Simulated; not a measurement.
`O=COC(F)Cl` + `OC(F)(F)F` → `O=COC(F)(F)F` + `OC(F)Cl`  (substitution at a C–O bond)

Gas-phase electronic energies from the program, PBE0-D4/def2-TZVP geometries. CCSD(T)/CBS adds triple-zeta CCSD(T) − MP2 to the extrapolated MP2 energy (def2 sets, frozen cores). DFT in def2-TZVPP. Each species was taken in one conformer, which may not be the lowest.

`O=COC(F)Cl`:

Z-matrix (Å, degrees):
```
C
F 1 1.337
Cl 1 1.767 2 109.4
O 1 1.390 2 106.4 3 119.2
H 1 1.088 2 110.8 3 -119.2
C 4 1.352 1 116.8 2 146.5
O 6 1.189 4 125.6 1 1.3
H 6 1.097 4 108.3 1 -178.7
```

`OC(F)(F)F`:

Cartesian coordinates in Å:
```
O -0.723 -0.584 0.571
C 0.088 0.059 -0.281
F -0.013 1.391 -0.171
F -0.237 -0.287 -1.512
F 1.378 -0.243 -0.080
H -0.492 -0.336 1.473
```

`O=COC(F)(F)F`:

```xyz
8

O    -0.379   -0.469   -1.765
C     0.488    0.162   -1.267
O     0.631    0.422    0.069
C    -0.298   -0.077    0.952
F     0.077    0.319    2.155
F    -1.510    0.393    0.708
F    -0.335   -1.399    0.930
H     1.326    0.648   -1.783
```

`OC(F)Cl`:

Cartesian coordinates in Å:
```
O 1.001 0.452 0.246
C -0.260 -0.019 0.218
F -0.288 -1.371 0.334
Cl -1.110 0.387 -1.308
H 1.480 0.127 -0.527
H -0.824 0.423 1.037
```

```csv
species,r2SCANh-D4 energy (Eh)
`O=COC(F)Cl`,-787.85227
`OC(F)(F)F`,-413.46789
`O=COC(F)(F)F`,-526.77279
`OC(F)Cl`,-674.54369
```

Question: Work out ΔE.

Answer: ΔE = (-526.77279) + (-674.54369) − (-787.85227) − (-413.46789) = 0.00368 Eh = +9.7 kJ/mol. CCSD(T)/CBS gives +11.8 kJ/mol.

Question: What do rigid-rotor, harmonic-oscillator terms from PBE0-D4/def2-TZVP frequencies (298.15 K, 1 bar) make of the CCSD(T)/CBS value? (An estimate is asked.)

Answer: The calculation gave: ΔZPE = +0.1 kJ/mol, ΔH = +11.6 kJ/mol, ΔS = -8 J/(mol·K), ΔG = +13.9 kJ/mol. Modes under 50 cm⁻¹ make the entropy rough.

Largest T1 diagnostic among the species: 0.014.

Leaving LDA and LC-ωPBE aside and taking each functional with its dispersion term where it has one, the values, not all of them listed here, spread over 4.3 kJ/mol, from revPBE-D4 to PBE-QIDH. From BLYP to BHLYP (50 % exact exchange), in def2-TZVPP and without D4, ΔE moves by +3.1 kJ/mol.

Wall-clock times of runs on species here (6 to 8 atoms): revPBE-D4/def2-TZVPP single point (4 runs), 0.75 to 1.6 s each; PBE-D4/def2-TZVPP single point (4 runs), 0.9 to 1.9 s each; LC-wPBE/def2-TZVPP single point (2 runs), 1.6 to 2.7 s each; r2SCANh-D4/def2-TZVPP single point (4 runs), 1.6 to 3.6 s each; CCSD(T)/def2-TZVPP single point (4 runs), 26 s to 1.8 min each; PBE0-D4/def2-TZVP vibrational analysis (4 runs), 47 to 90 s each. They ran on 2 to 4 threads of various AMD EPYC, Arm Neoverse and Intel Xeon processors (where recorded). Some hosts were shared with other jobs. The program was a development build.
